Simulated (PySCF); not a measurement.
A species of formula C4H14InN has this rotational fingerprint, computed with PySCF, PBE0-D3(BJ)/def2-SVP geometry optimisation, gas phase, def2 core potentials past Kr:

| Quantity | Value |
| --- | --- |
| Rotational constants | A = 2669, B = 1201, C = 1022 MHz |
| Dipole components | \|μa\| = 4.35 D, \|μb\| = 0.82 D, \|μc\| = 0.02 D |
| Inertial defect | -115.88 u·Å² |
| κ | -0.78 |

Question: Which structure is it? (One computed conformer of each.)
A. In(NH2tBu)H3 (`[H][In]([H])([H])<-[NH2]C(C)(C)C`)
B. `[H][In]([H])([H])<-[N](C)(C)CC` (In(NMe2Et)H3)
C. In(NH2Me)Me3, `C[NH2]->[In]([CH3])([CH3])[CH3]`

Answer: B. It is [H][In]([H])([H])<-[N](C)(C)CC, an asymmetric top, point group C1. The candidates at the same level (rigid rotor, commonest isotopes):

| SMILES | A (MHz) | B (MHz) | C (MHz) | μa (D) | μb (D) | μc (D) | Δ (u·Å²) | point group | rotor |
| --- | --- | --- | --- | --- | --- | --- | --- | --- | --- |
| [H][In]([H])([H])<-[NH2]C(C)(C)C | 4158 | 774.7 | 773.4 | 4.93 | 0.03 | 1.27 | -120.44 | near Cs | – |
| [H][In]([H])([H])<-[N](C)(C)CC | 2669 | 1201 | 1022 | 4.35 | 0.82 | 0.02 | -115.88 | C1 | asymmetric top |
| C[NH2]->[In]([CH3])([CH3])[CH3] | 2125 | 1400 | 1385 | 3.77 | 0.21 | 1.99 | -233.90 | near Cs | – |

`C[NH2]->[In]([CH3])([CH3])[CH3]` has C 35 % too high; `[H][In]([H])([H])<-[NH2]C(C)(C)C` has A 56 % too high. No structure here is proved a minimum.

Timing: 3 timed runs behind this (PBE0-D3(BJ)/def2-SVP geometry optimisation; inputs of 20 atoms) took 99 s to 3.3 min of wall time each, on one thread of Arm Neoverse V1 or Arm Neoverse V2. The hosts were shared with other jobs, which can slow a run.
